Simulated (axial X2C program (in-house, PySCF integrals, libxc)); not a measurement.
## Excited states of FrBr by EOM-EE-CCSD

Computed with an in-house all-electron X2C program for linear molecules (integrals from PySCF): two-component X2C with atomic mean-field Coulomb and Gaunt terms, Gaussian nuclei, basis Fr dyall-acv3z, Br dyall-acv3z with contracted cores.

R = 3.134 Å (near the PBE0 minimum at charge 0 of the determinant lowest at the starting distance; the state shown can have its own minimum elsewhere).

Hartree–Fock spinors of FrBr (one of each Kramers pair; a window near the gap, which can cut inner shells):

| ω | occupied | ε (eV) | character |
| --- | --- | --- | --- |
| 1/2 | yes | -20.62 | 97% Fr p |
| 3/2 | yes | -15.53 | 99% Fr p |
| 1/2 | yes | -15.49 | 92% Fr p, 4% Br p |
| 1/2 | yes | -8.79 | 92% Br p, 4% Fr d, 2% Fr p |
| 1/2 | yes | -8.33 | 89% Br p, 4% Fr d, 3% Fr p |
| 3/2 | yes | -8.26 | 95% Br p, 4% Fr d |
| 1/2 | no | -0.29 | 70% Fr s, 28% Fr p |
| 1/2 | no | 0.09 | 96% Fr p, 3% Fr d |
| 3/2 | no | 0.09 | 97% Fr p, 3% Fr d |
| 1/2 | no | 0.12 | 71% Fr p, 28% Fr s |
| 1/2 | no | 0.32 | 58% Fr p, 35% Fr s, 7% Fr d |
| 1/2 | no | 0.33 | 58% Fr p, 34% Fr s, 7% Fr d |

Vertical excitation energies from the closed-shell determinant state of FrBr:

```csv
Ω,excitation (eV),cm⁻¹,hole of the leading pair,particle of the leading pair,weight of the pair (for Ω = 0 its time-reversed partner can hold as much again),singles weight
0⁻,4.713,38013,"66% Br pσ, 21% Br pπ","82% Fr sσ, 14% Fr pσ",0.47,0.94
1,4.715,38031,"67% Br pσ, 21% Br pπ","82% Fr sσ, 14% Fr pσ",0.85,0.94
2,4.720,38070,95% Br pπ,"82% Fr sσ, 13% Fr pσ",0.94,0.94
1,4.730,38151,95% Br pπ,"82% Fr sσ, 13% Fr pσ",0.85,0.94
0⁺,4.771,38481,"60% Br pσ, 29% Br pπ","82% Fr sσ, 14% Fr pσ",0.47,0.94
0⁻,5.133,41399,"74% Br pπ, 19% Br pσ","82% Fr sσ, 13% Fr pσ",0.47,0.94
1,5.139,41452,"74% Br pπ, 18% Br pσ","82% Fr sσ, 14% Fr pσ",0.94,0.94
0⁺,5.156,41587,"66% Br pπ, 26% Br pσ","82% Fr sσ, 14% Fr pσ",0.47,0.94
2,5.964,48100,95% Br pπ,"67% Fr pπ, 29% Fr dπ",0.94,0.94
3,6.037,48693,95% Br pπ,"70% Fr pπ, 29% Fr dπ",0.95,0.95
```

This point took 75 s on 1 thread of Arm Neoverse V1, with other jobs on the host.

Reference electrons by ω block (each with its −ω partner): 1/2: 36, 3/2: 18, 5/2: 6, 7/2: 1. 16 electrons of FrBr correlated (inner shells frozen), 88 natural virtual spinors (a truncated set); levels can be off by some tenths of an eV. Roots sought by Ω: (0: 5, 1: 4, 2: 3, 3: 1); the list ends where they run out and leaves out roots under 60 % singles weight. The solver can skip a root, and states that need a further excitation, which the method places far too high, are missing though they may lie low or lowest. T1 of the reference 0.006 (Lee–Taylor). Some roots did not converge and are left out. Number of frozen shells: Fr 5 s, 4 p, 3 d, 1 f; Br 3 s, 2 p, 1 d.
